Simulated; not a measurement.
These are the eigenvalues of the occupied orbitals of an atom or ion with whole-number occupations (eV). All-electron calculation, non-relativistic Kohn-Sham, PBE, spin-polarised, spherical densities, point nucleus. Program: a radial shooting solver on a logarithmic mesh with Libxc functionals.

1s up: -112503.7
1s down: -112503.6
2s up: -20029.51
2s down: -20029.45
2p up: -19425.21
2p down: -19425.15
3s up: -5410.853
3s down: -5410.787
3p up: -5112.162
3p down: -5112.094
3d up: -4554.103
3d down: -4554.040
4s up: -1669.697
4s down: -1669.585
4p up: -1529.105
4p down: -1528.990
4d up: -1266.388
4d down: -1266.273
4f up: -901.0272
4f down: -900.9174
5s up: -632.1641
5s down: -631.8123
5p up: -573.9847
5p down: -573.5959
5d up: -469.6348
5d down: -469.1398
6s up: -319.7341

Which element is it, and in what charge state? The configuration may be excited. Open shells, if any, are filled with parallel spins first.

Answer. Z = 97, berkelium, charge +18: Bk18+ in [Xe] 4f14 5d10 6s1. The list shows which subshells hold electrons but not how many an open one holds; the 1s level, -4134.4 hartree, gives Z - s = 90.9 by -(Z - s)^2/2, which with screening narrows Z to a few neighbours, and the depths of the outer levels then fix element, charge and occupations together.

Timing: the calculation behind this needed 0.24 s of wall time on one thread (processor not recorded).
